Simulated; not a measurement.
Reactions of CH$_{5}$FOSn (`FC[O][SnH3]`).

Program: an electronic-structure code. Geometries: PBE0-D4/def2-TZVP. ΔE: electronic, gas phase. CBS: MP2 limit from def2 TZ/QZ plus the TZ coupled-cluster correction, frozen cores. This one scheme is used for every species, atoms too. Functionals use def2-TZVPP. No spin–orbit coupling; open shells (•) take unrestricted orbitals. Spin–orbit coupling would lower the free atoms: a little for C, F, O; strongly for Sn. def2 core potentials past Kr. Bonds to Sn are less sure, by a few kJ/mol each and by 10 to 20 or more in all where they break to atoms, as the def2 sets lack core-valence functions. Each species was taken in one conformer, which may not be the lowest.

```csv
reaction,CCSD(T)/CBS(def2) (eV)
`FC[O][SnH3]` + H₂ → `C[O][SnH3]` + H–F,-0.57
`FC[O][SnH3]` + CH₃OH → `C[O][SnH3]` + `OCF`,0.10
`FC[O][SnH3]` + ethanol → `OC[CH2][SnH3]` + `OCF`,?
`FC[O][SnH3]` + `OCS` → `FCOCS` + `[OH][SnH3]`,-0.03
`FC[O][SnH3]` → `[O]CF`• + `[SnH3]`•,3.80
`FC[O][SnH3]` → `[CH]F` + `[OH][SnH3]`,3.76
`FC[O][SnH3]` + H₂S → `[SH][SnH3]` + `OCF`,-0.36
`FC[O][SnH3]` → C• + F• + 5 H• + O• + Sn•,29.78
`FC[O][SnH3]` + H₂O → `OC[O][SnH3]` + H–F,?
`FC[O][SnH3]` + `BN` → `N[BH][SnH3]` + `OCF`,?
```

Question: Fill in the missing values. (An estimate is asked.)

Answer: The calculation gave: `FC[O][SnH3]` + ethanol → `OC[CH2][SnH3]` + `OCF`: +0.47 eV; `FC[O][SnH3]` + H₂O → `OC[O][SnH3]` + H–F: +0.17 eV; `FC[O][SnH3]` + `BN` → `N[BH][SnH3]` + `OCF`: +0.29 eV.

Largest T1 diagnostic: 0.021, for `[O]CF`•.

Wall times of runs on species here (2 to 12 atoms): PBE0-D4/def2-TZVPP single point (20 runs), 0.05 to 2.9 s each; PBE0-D4/def2-TZVP vibrational analysis (18 runs), 0.15 s to 1.8 min each. They ran on 2 to 4 threads of various AMD EPYC, Arm Neoverse and Intel Xeon processors (where recorded). Some hosts were shared, so the times are rough. The program was a development build.
